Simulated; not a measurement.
Relaxations of different proposals for one formula. H8O3Si3, drawn as O[SiH2]O[SiH2]O[SiH3]. Multiplicity 1 throughout.

Start A:

```xyz
14

O      1.1406     1.1661     1.6233
Si     1.1542    -0.4994     2.0428
O     -0.1281    -1.3212     1.2392
Si    -0.9510    -0.1346     0.3029
O      0.1537     0.5512    -0.8234
Si    -0.4982     0.2261    -2.3818
H      1.2110     1.1754     0.6355
H      1.0458    -0.6483     3.5038
H      2.4338    -1.0875     1.6199
H     -1.4700     0.9220     1.1895
H     -2.0663    -0.7671    -0.4237
H     -0.6042    -1.2259    -2.5995
H      0.3990     0.7862    -3.4031
H     -1.8203     0.8572    -2.5253
```
Charge 0, spin multiplicity 1.

The numbers are results of PBE0/def2-TZVP, restricted, not measurements.

```
                                                                                     start  first stationary point  final structure  point group; torsions O1-Si2-O3-Si4, Si2-O3-Si4-O5, O3-Si4-O5-Si6 (°)  ΔE (kcal/mol)
-  ---------------------------------------------------------------------------------------  ----------------------  ---------------  ---------------------------------------------------------------------  -------------
A     torsions set: O1-Si2-O3-Si4 = 0 deg, Si2-O3-Si4-O5 = 60 deg, O3-Si4-O5-Si6 = 120 deg                 minimum       same bonds                                                       C1; -42, 69, -63            0.0
B    torsions set: O1-Si2-O3-Si4 = -60 deg, Si2-O3-Si4-O5 = 120 deg, O3-Si4-O5-Si6 = 0 deg                 minimum       same bonds                                                       C1; -42, 69, -63            0.0
C    torsions set: O1-Si2-O3-Si4 = 0 deg, Si2-O3-Si4-O5 = -60 deg, O3-Si4-O5-Si6 = -60 deg       very flat minimum       same bonds                                                      C1; -53, -46, -81            0.3
D                                                      force-field geometry of the drawing       very flat minimum       same bonds                                                     C1; -93, -115, -68            0.3
E  torsions set: O1-Si2-O3-Si4 = -60 deg, Si2-O3-Si4-O5 = 120 deg, O3-Si4-O5-Si6 = -60 deg                 minimum       same bonds                                                       C1; -42, 69, -62            0.0
```

ΔE is the electronic energy of the final structure above the lowest one found. Bonds are judged by distance (1.2 times the sum of covalent radii, 1.32 for bridging hydrogen, 1.5 where pieces are held stiffly; atoms across a flat four-ring of two O, N, S or halogen bridges, and doubly bridged s-block atoms, are not joined). A few starts can't show that the lowest structure is among them.
